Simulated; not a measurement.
Consider the redistribution: `O=C=N[Si](Cl)(Cl)Cl` + `[SiH3]/C=C\[SiH2]Cl` → `Cl[SiH2]/C=C\[Si](Cl)(Cl)Cl` + `O=C=N[SiH3]`.

Program: an electronic-structure code. Geometries: PBE0-D4/def2-TZVP. ΔE: electronic, gas phase. CBS: MP2 limit from def2 TZ/QZ plus the TZ coupled-cluster correction, frozen cores. Double bonds are as drawn, so ΔE can hold a change between cis and trans. Functionals use def2-TZVPP. One conformer a species, not always the lowest.

`O=C=N[Si](Cl)(Cl)Cl`:

Cartesian coordinates in Å:
```
O -1.893 -0.384 -2.361
C -1.289 -0.204 -1.388
N -0.705 -0.009 -0.361
Si 0.587 0.111 0.703
Cl 1.122 2.052 0.891
Cl 2.162 -0.957 0.014
Cl 0.017 -0.609 2.502
```

`[SiH3]/C=C\[SiH2]Cl`:

```xyz
12

Si   -0.101    1.822    0.239
C     0.985    0.367    0.680
C     0.810   -0.907    0.312
Si   -0.557   -1.581   -0.760
Cl   -2.366   -1.460    0.219
H    -1.136    1.421   -0.747
H     0.743    2.904   -0.335
H    -0.757    2.344    1.466
H     1.842    0.593    1.317
H     1.528   -1.646    0.672
H    -0.696   -0.845   -2.037
H    -0.295   -3.015   -1.027
```

`Cl[SiH2]/C=C\[Si](Cl)(Cl)Cl`:

Cartesian coordinates in Å:
```
Cl 1.528 2.917 -0.159
Si -0.137 1.832 0.361
C 0.416 0.240 1.155
C 0.341 -0.997 0.656
Si -0.290 -1.509 -1.009
Cl -2.302 -1.245 -1.176
Cl 0.626 -0.485 -2.511
Cl 0.116 -3.491 -1.237
H -0.946 1.592 -0.851
H -0.896 2.626 1.356
H 0.843 0.348 2.154
H 0.700 -1.828 1.263
```

`O=C=N[SiH3]`:

```xyz
7

O    -1.995   -2.202    0.589
C    -1.228   -1.355    0.363
N    -0.444   -0.489    0.132
Si    0.680    0.750   -0.201
H    -0.014    2.057   -0.130
H     1.234    0.542   -1.559
H     1.766    0.696    0.805
```

| level | ΔE (kJ/mol) |
| --- | --- |
| PBE0-D4 | -4.5 |
| MP2/def2-TZVPP | -6.3 |

Question: What does CCSD(T)/CBS give? (Best estimate.)

Answer: Computed: -5.0 kJ/mol. The listed levels differ from it by 0.5, -1.3 kJ/mol.

Largest T1 diagnostic among the species: 0.016.

The D4 term adds −4.1 kJ/mol with B3LYP and −2.8 kJ/mol with PBE0; it sums over pairs of atoms, weighted by their polarisabilities, and B3LYP, whose exchange is more repulsive, gets the larger term.

B3LYP here is the variant with VWN-RPA as its local correlation; programs differ in this.

CCSD(T)/CBS has its own doubt, a few kJ/mol and more with outer-core shells, so smaller differences from it don't rank the levels.

Wall times of runs on species here (7 to 12 atoms): PBE0-D4/def2-TZVPP single point (4 runs), 1.6 to 3.7 s each on 2 to 4 threads, plus one NVIDIA H100 GPU for one of the runs; PBE0-D4/def2-TZVP relaxation (4 runs), 12 to 72 s each on 2 to 4 threads, plus one NVIDIA H100 GPU for one of the runs; CCSD(T)/def2-TZVPP single point (4 runs), 9 s to 2.9 min each on 2 to 4 threads, plus one NVIDIA H100 GPU for one of the runs; PBE0-D4/def2-TZVP vibrational analysis (2 runs), 55 to 96 s each on 2 to 4 threads. They ran on Arm Neoverse V2 or Intel Xeon 6975P-C (where recorded). Some hosts and some GPUs were shared, and the program was a development build.
